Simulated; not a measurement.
All-electron atom: Pa64+ in [Ar] 3d9.

All-electron calculation, non-relativistic Kohn-Sham, TPSS, spin-polarised, spherical densities, point nucleus; open shells are filled with parallel spins first (spin-orbit coupling, left out, can overturn this in heavy ions); meta-GGA in the generalised Kohn-Sham scheme; relativity is left out, which matters for an element this heavy. Program: a radial shooting solver on a logarithmic mesh with Libxc functionals.

Energy parts (eV):
| part | energy |
|---|---|
| total | -580417.21 |
| kinetic | 580375.04 |
| electron-nucleus | -1238728.29 |
| Hartree | 85288.64 |
| exchange-correlation | -7352.60 |

Orbitals (lengths in bohr, moments of r in powers of bohr):
| orbital | occ. | eigenvalue (eV) | <r^4> |
|---|---|---|---|
| 1s down | 1 | -102356.4 | 3.420e-07 |
| 1s up | 1 | -102356.4 | 3.420e-07 |
| 2s up | 1 | -21005.48 | 0.00005276 |
| 2s down | 1 | -20999.70 | 0.00005273 |
| 2p up | 3 | -20464.90 | 0.00003268 |
| 2p down | 3 | -20460.77 | 0.00003265 |
| 3s up | 1 | -7986.307 | 0.001497 |
| 3s down | 1 | -7981.102 | 0.001499 |
| 3p up | 3 | -7738.559 | 0.001281 |
| 3p down | 3 | -7732.679 | 0.001283 |
| 3d up | 5 | -7296.212 | 0.0007912 |
| 3d down | 4 | -7288.265 | 0.0007932 |

The highest occupied level is 3d down at -7288.3 eV. For comparison, the ionisation energy in NIST's Atomic Spectra Database is 7341 eV (theoretical). In exact Kohn-Sham theory the highest level is minus the ionisation energy, but local and semilocal functionals leave it too shallow, through self-interaction and a potential that decays too fast; potentials with the right tail come closer. The spin density at the nucleus is -5.49 e/bohr^3 (1s -0.05, 2s -13.95, 3s 8.50). Summed over all electrons, <r^2> = 0.4717 bohr^2, which gives a Langevin (diamagnetic) susceptibility term of -0.374 x 10^-6 cm^3/mol.

Timing: the run behind this took 0.12 s of wall time on one thread (processor not recorded).
